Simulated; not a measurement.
Es IV, 96 electrons, occupied as [Rn] 5f10. All-electron calculation, scalar-relativistic Kohn-Sham, LDA (Slater exchange, Perdew-Wang correlation), spin-polarised, spherical densities, point nucleus; open shells are filled with parallel spins first (spin-orbit coupling, left out, can overturn this in heavy ions). Program: a radial shooting solver on a logarithmic mesh with Libxc functionals.

Radial electron density D(r) = 4 pi r^2 rho(r):

```
   r/bohr * D(r) (the largest magnitude, 199, reaches the edge; | marks zero)
 0.001101 |         *
 0.001292 |           *
 0.001505 |              *
 0.001766 |                *
 0.002056 |                   *
 0.002393 |                      *
 0.002808 |                          *
 0.003269 |                             *
 0.003836 |                                *
 0.004466 |                                   *
 0.005241 |                                     *
 0.006102 |                                       *
  0.00716 |                                        *
 0.008336 |                                       *
 0.009704 |                                      *
  0.01139 |                                    *
  0.01326 |                                   *
  0.01556 |                                  *
  0.01811 |                                   *
  0.02125 |                                       *
  0.02474 |                                            *
  0.02904 |                                                 *
   0.0338 |                                                     *
  0.03935 |                                                      *
  0.04618 |                                                   *
  0.05376 |                                               *
  0.06309 |                                           *
  0.07345 |                                           *
  0.08619 |                                                *
   0.1003 |                                                    *
   0.1177 |                                                    *
   0.1371 |                                             *
   0.1596 |                                     *
   0.1873 |                                 *
    0.218 |                                    *
   0.2558 |                                       *
   0.2978 |                                    *
   0.3495 |                           *
   0.4069 |                  *
   0.4775 |              *
   0.5559 |             *
   0.6471 |            *
   0.7594 |          *
   0.8841 |        *
    1.037 |     *
    1.208 |    *
    1.417 |   *
     1.65 | *
    1.936 |*
    2.254 |*
    2.624 *
     3.08 *
    3.585 *
    4.207 *
    4.898 *
    5.748 *
```

D(r) has 4 maxima, at r = 0.00728, 0.0378, 0.107, 0.260 bohr, and minima at 0.0153, 0.0673, 0.187 bohr, inside which lie 1.82, 10.76, 30.28 electrons.

The run behind this took 0.39 s of wall time on one thread (processor not recorded).
